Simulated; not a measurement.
Born–Oppenheimer molecular dynamics of AlBFH3Si (7 atoms, charge 0, multiplicity 1). It goes on from the last frame of an earlier run, with new velocities.

These are results of RHF/cc-pVDZ, not measurements.

| Item | Value |
| --- | --- |
| ensemble | NVT, Nosé–Hoover chain |
| time step | 0.5 fs |
| steps asked | 150 |
| set temperature | 200 K |
| thermostat | time constant 100 fs, chain length 3 (defaults) |
| temperature schedule | 37 steps to 200 K, then 113 steps to 10 K |
| seed | 657845 |

Frames 1 fs apart, positions in Å.

Velocities at 50.0 fs (Å/ps):

```
F -1.11 3.94 0.97
B 0.11 -11.83 -5.64
Al -3.00 2.30 -0.22
Si 5.41 -0.17 1.92
H -14.40 -6.33 -2.56
H -14.48 4.28 -12.45
H -21.79 -2.13 9.81
```

```xyz
7
Properties=species:S:1:pos:R:3 time_fs=50.0 energy_less_start_eV=-0.170 T=379
F -0.238 -2.533 0.641
B 0.081 -1.330 0.233
Al 1.429 0.217 0.487
Si -0.882 0.364 -0.035
H 2.719 1.169 0.758
H -2.225 1.098 -0.317
H 0.173 0.868 -0.987
7
Properties=species:S:1:pos:R:3 time_fs=51.0 energy_less_start_eV=-0.129 T=312
F -0.239 -2.529 0.642
B 0.081 -1.341 0.227
Al 1.426 0.220 0.487
Si -0.877 0.364 -0.033
H 2.703 1.160 0.754
H -2.235 1.099 -0.328
H 0.155 0.868 -0.979
7
Properties=species:S:1:pos:R:3 time_fs=52.0 energy_less_start_eV=-0.102 T=267
F -0.240 -2.526 0.643
B 0.080 -1.352 0.221
Al 1.424 0.222 0.487
Si -0.873 0.364 -0.031
H 2.685 1.150 0.749
H -2.234 1.095 -0.338
H 0.144 0.871 -0.978
7
Properties=species:S:1:pos:R:3 time_fs=53.0 energy_less_start_eV=-0.099 T=258
F -0.242 -2.524 0.644
B 0.080 -1.361 0.215
Al 1.422 0.225 0.487
Si -0.869 0.364 -0.029
H 2.667 1.138 0.741
H -2.222 1.084 -0.345
H 0.143 0.878 -0.982
7
Properties=species:S:1:pos:R:3 time_fs=54.0 energy_less_start_eV=-0.115 T=278
F -0.243 -2.523 0.646
B 0.079 -1.369 0.208
Al 1.419 0.228 0.487
Si -0.867 0.364 -0.027
H 2.652 1.127 0.733
H -2.201 1.068 -0.350
H 0.151 0.888 -0.994
7
Properties=species:S:1:pos:R:3 time_fs=55.0 energy_less_start_eV=-0.134 T=303
F -0.245 -2.523 0.648
B 0.079 -1.374 0.200
Al 1.417 0.230 0.487
Si -0.865 0.364 -0.025
H 2.642 1.119 0.725
H -2.174 1.048 -0.352
H 0.166 0.901 -1.009
7
Properties=species:S:1:pos:R:3 time_fs=56.0 energy_less_start_eV=-0.141 T=308
F -0.246 -2.524 0.651
B 0.079 -1.377 0.192
Al 1.415 0.233 0.488
Si -0.863 0.364 -0.022
H 2.638 1.115 0.716
H -2.143 1.027 -0.354
H 0.186 0.914 -1.027
7
Properties=species:S:1:pos:R:3 time_fs=57.0 energy_less_start_eV=-0.129 T=286
F -0.248 -2.526 0.653
B 0.079 -1.377 0.183
Al 1.413 0.235 0.488
Si -0.862 0.364 -0.020
H 2.642 1.115 0.708
H -2.115 1.007 -0.356
H 0.208 0.926 -1.044
7
Properties=species:S:1:pos:R:3 time_fs=58.0 energy_less_start_eV=-0.110 T=252
F -0.250 -2.530 0.656
B 0.079 -1.376 0.175
Al 1.411 0.237 0.488
Si -0.861 0.363 -0.018
H 2.652 1.120 0.700
H -2.095 0.991 -0.359
H 0.231 0.935 -1.057
7
Properties=species:S:1:pos:R:3 time_fs=59.0 energy_less_start_eV=-0.100 T=233
F -0.253 -2.534 0.659
B 0.080 -1.373 0.166
Al 1.409 0.239 0.488
Si -0.859 0.363 -0.016
H 2.668 1.127 0.693
H -2.085 0.981 -0.365
H 0.251 0.941 -1.065
7
Properties=species:S:1:pos:R:3 time_fs=60.0 energy_less_start_eV=-0.108 T=241
F -0.255 -2.538 0.662
B 0.080 -1.369 0.157
Al 1.408 0.241 0.489
Si -0.857 0.362 -0.015
H 2.688 1.137 0.685
H -2.089 0.978 -0.374
H 0.268 0.943 -1.066
7
Properties=species:S:1:pos:R:3 time_fs=61.0 energy_less_start_eV=-0.125 T=263
F -0.257 -2.543 0.665
B 0.081 -1.365 0.149
Al 1.406 0.243 0.489
Si -0.855 0.362 -0.013
H 2.708 1.146 0.678
H -2.104 0.982 -0.386
H 0.280 0.941 -1.060
```

Of the whole run (75 fs, mean temperature of the second half 276 K): The conserved energy stayed within 0.17 meV per atom of its start (net change -0.12 meV per atom), so the integration is sound. The schedule's set-point averaged 73 K over the second half and the system 276 K, so it lags behind the ramp. A run of 0.075 ps of so small a system gives no equilibrium averages.

Run time: 2.3 min on 1 thread of Intel(R) Xeon(R) 6975P-C (Granite Rapids), with other jobs on the host, peak memory 0.16 GiB.
